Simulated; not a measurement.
Question: Species: Md+. Configuration: [Rn] 5f13.5 7s0.5 (fractional occupations, a model configuration). Calculated with a radial shooting solver on a logarithmic mesh with Libxc functionals: Dirac Kohn-Sham, revPBE, spin-unpolarised, spherical densities, finite nucleus; open shells fill j = l - 1/2 first; Fermi nuclear charge, rms radius 5.89 fm (estimated from 0.836 A^(1/3) + 0.57 fm). Some entries of the table are withheld. Estimate them.

orbital  occ.  eigenvalue (Ry)  <r> (bohr)  r(max) (bohr)
1s1/2       2              (1)     0.01181       0.006778
2s1/2       2        -2075.898     0.04866        0.04183
2p1/2       2        -2011.629     0.03877        0.02891
2p3/2       4        -1559.020     0.05031        0.03909
3s1/2       2        -539.1170      0.1274         0.1188
3p1/2       2        -508.9389      0.1188         0.1092
3p3/2       4        -402.1327      0.1394         0.1292
3d3/2       4        -354.6747      0.1196        0.09855
3d5/2       6        -334.3145      0.1255         0.1037
4s1/2       2        -144.5072      0.2745         0.2633
4p1/2       2        -130.3533      0.2712         0.2583
4p3/2       4        -101.2315      0.3103         0.2959
4d3/2       4        -78.91415      0.3037         0.2824
4d5/2       6        -73.77355      0.3148         0.2927
4f5/2       6        -44.36396      0.2970         0.2438
4f7/2       8        -42.92748      0.3023         0.2482
5s1/2       2              (2)      0.5569         0.5346
5p1/2       2        -27.50412      0.5727         0.5447
5p3/2       4        -19.90995      0.6549         0.6192
5d3/2       4        -11.28613      0.7147         0.6540
5d5/2       6        -10.16867      0.7429         0.6772
6s1/2       2         -4.81962       1.238          1.124
6p1/2       2         -3.08017       1.385          1.218
6p3/2       4         -1.96689       1.688          1.449
5f5/2       6         -0.77073       1.087         0.7989
7s1/2     0.5         -0.64499       3.595          3.062
5f7/2     7.5         -0.61743       1.142         0.8168
7p1/2       0         -0.40220       4.626          3.912
6d3/2       0         -0.39529       3.199          2.224
6d5/2       0         -0.35909       3.495          2.440
7p3/2       0         -0.33176       5.441          4.742

Answer: 
(1) 1s1/2 eigenvalue (Ry): -10713.93
(2) 5s1/2 eigenvalue (Ry): -33.40115

The calculation behind this took 0.17 s of wall time on one thread (processor not recorded).
